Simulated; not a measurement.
Reaction (cleavage of the Ga–P bond): `P[PH][GaH2]` + `PS` → `S[PH][GaH2]` + `PP`

Program: an electronic-structure code. Geometries: PBE0-D4/def2-TZVP. ΔE: electronic, gas phase. CBS: MP2 limit from def2 TZ/QZ plus the TZ coupled-cluster correction, frozen cores. This one scheme is used for every species. DFT in def2-TZVPP. HSE06 is defined as in plane-wave codes. For Ga outer-core shells are correlated without core-valence functions, which leaves a few kJ/mol of doubt a bond. Scalar relativity is left out up to krypton. One conformer a species, not always the lowest. Close contacts that the SMILES don't draw, and that count in the energies: Ga···S 2.53 Å in `S[PH][GaH2]`.

```json
{"level": "PBE-D4", "ΔE (eV)": "-0.13"}
{"level": "r2SCAN0-D4", "ΔE (eV)": "-0.09"}
{"level": "HSE06-D4", "ΔE (eV)": "-0.10"}
{"level": "BLYP", "ΔE (eV)": "-0.16"}
{"level": "PBE0", "ΔE (eV)": "-0.10"}
{"level": "r2SCAN0", "ΔE (eV)": "-0.09"}
{"level": "HF/def2-SVP", "ΔE (eV)": "-0.14"}
{"level": "MP2/def2-SVP", "ΔE (eV)": "-0.19"}
```

Task: What does CCSD(T)/CBS give? (Estimate.)

Result: Computed: -0.11 eV. The listed levels differ from it by -0.02, 0.02, 0.01, -0.05, 0.01, 0.02, -0.03, -0.08 eV.

Largest T1 diagnostic among the species: 0.014.

In def2-TZVPP, CCSD(T) changes the Hartree–Fock value by −0.06 eV (the triples alone add −0.01 eV) and MP2 changes it by −0.03 eV. From BLYP to BHLYP (50 % exact exchange), in def2-TZVPP and without D4, ΔE moves by +0.06 eV.

CCSD(T)/CBS has its own doubt, a few kJ/mol and more with outer-core shells, so smaller differences from it don't rank the levels.

Wall times of runs on species here (5 to 8 atoms): CCSD(T)/def2-SVP single point (4 runs), 0.35 to 2.9 s each; PBE0-D4/def2-TZVPP single point (4 runs), 1.1 to 3.4 s each; CCSD(T)/def2-TZVPP single point (4 runs), 4.1 to 61 s each; PBE0-D4/def2-TZVP vibrational analysis (4 runs), 17 s to 1.8 min each. They ran on 2 threads of various AMD EPYC and Arm Neoverse processors (where recorded). Some hosts were shared, and the program was a development build.
